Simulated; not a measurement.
The numbers below are computed, except where a source is named.
All-electron atom: Cd III in [Kr] 4d10.

Level of theory: Dirac Kohn-Sham, PBE, spin-unpolarised, spherical densities, finite nucleus; Fermi nuclear charge, rms radius 4.6087 fm (a radial shooting solver on a logarithmic mesh with Libxc functionals).

Energy parts (Ry):
| part | energy |
|---|---|
| total | -11189.87678 |
| kinetic | 11733.33448 |
| electron-nucleus | -27085.50634 |
| Hartree | 4470.79331 |
| exchange-correlation | -308.49822 |

Orbitals (lengths in bohr, moments of r in powers of bohr; <r^-3> diverges for s and p1/2; r(90%) holds 90 % of the orbital's charge):
| orbital | occ. | eigenvalue (Ry) | <r^4> | <r^-3> | r(90%) | small-component weight |
|---|---|---|---|---|---|---|
| 1s1/2 | 2 | -1949.707 | 4.065e-06 | - | 0.0546 | 3.10e-02 |
| 2s1/2 | 2 | -290.5514 | 0.0007161 | - | 0.203 | 6.51e-03 |
| 2p1/2 | 2 | -270.5870 | 0.0004648 | - | 0.182 | 6.52e-03 |
| 2p3/2 | 4 | -256.4410 | 0.0005392 | 3751 | 0.189 | 6.25e-03 |
| 3s1/2 | 2 | -55.28034 | 0.03301 | - | 0.527 | 1.85e-03 |
| 3p1/2 | 2 | -47.27840 | 0.03246 | - | 0.526 | 1.79e-03 |
| 3p3/2 | 4 | -44.75219 | 0.03652 | 681.7 | 0.542 | 1.72e-03 |
| 3d3/2 | 4 | -30.59138 | 0.03243 | 105.5 | 0.526 | 1.60e-03 |
| 3d5/2 | 6 | -30.07809 | 0.03367 | 99.07 | 0.531 | 1.58e-03 |
| 4s1/2 | 2 | -9.16874 | 1.155 | - | 1.28 | 4.76e-04 |
| 4p1/2 | 2 | -6.60560 | 1.604 | - | 1.39 | 4.17e-04 |
| 4p3/2 | 4 | -6.17827 | 1.831 | 115.2 | 1.43 | 3.95e-04 |
| 4d3/2 | 4 | -2.26892 | 6.561 | 11.16 | 1.96 | 2.50e-04 |
| 4d5/2 | 6 | -2.21623 | 6.946 | 10.33 | 1.99 | 2.44e-04 |

The highest occupied level is 4d5/2 at -30.153 eV. Summed over all electrons, <r^2> = 29.55 bohr^2, which gives a Langevin (diamagnetic) susceptibility term of -23.4 x 10^-6 cm^3/mol. The density falls to 0.001 e/bohr^3 at r = 3.24 bohr. For comparison, the ionisation energy in NIST's Atomic Spectra Database is 37.47 eV (measured). In exact Kohn-Sham theory the highest level is minus the ionisation energy, but local and semilocal functionals leave it too shallow, through self-interaction and a potential that decays too fast; potentials with the right tail come closer. The electron density at the nucleus is 1.595e+05 e/bohr^3.

Run on one thread of a shared host, so times are rough (Arm Neoverse V2): 0.1 s of CPU time, 0.1 s wall, 14 iterations on 2198 mesh points.
